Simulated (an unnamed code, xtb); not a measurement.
One start relaxed at several levels (xtb for GFN2-xTB, else the unnamed code in def2-TZVPD with def2 ECPs; the unnamed code runs restricted): [NbOF4]−, start shape: trigonal bipyramidal, trans F/O.

```xyz
6

Nb     0.0073     0.0155     0.0163
O      0.6547     1.3877     1.4607
F     -0.6839    -1.4496    -1.5259
F     -0.1107     1.6609    -1.4940
F     -1.7729    -0.4735     1.2787
F      1.9056    -1.1410     0.2641
```
Charge -1, spin multiplicity 1.

Bonds are judged by distance (1.2 times the sum of covalent radii, 1.32 for bridging hydrogen, 1.5 where pieces are held stiffly; atoms across a flat four-ring of two O, N, S or halogen bridges, and doubly bridged s-block atoms, are not joined).

```csv
level,first stationary point,lowering from it (kcal/mol),final structure,point group,F–Nb bonds (Å),Nb–O bonds (Å),lowest mode (cm⁻¹),"rough cost (core-s, shared machine)"
GFN2-xTB,minimum,0.0,"same bonds, trigonal bipyramidal, trans F/O",C3v,1.914 to 1.921,1.681,88,-
PBE0-D3(BJ),minimum,0.0,"same bonds, trigonal bipyramidal, trans F/O",C3v,1.899 to 2.028,1.731,76,300
```

GFN2-xTB: Another start of this set ends 14.8 kcal/mol lower at this level (square pyramidal, O at the apex; that end against this one: sorted bond angles differing by up to 74°; C4v).
PBE0-D3(BJ): Another start of this set ends 18.2 kcal/mol lower at this level (square pyramidal, O at the apex; that end against this one: F–Nb 1.93 against 1.90/2.03 Å; sorted bond angles differing by up to 74°; C4v).
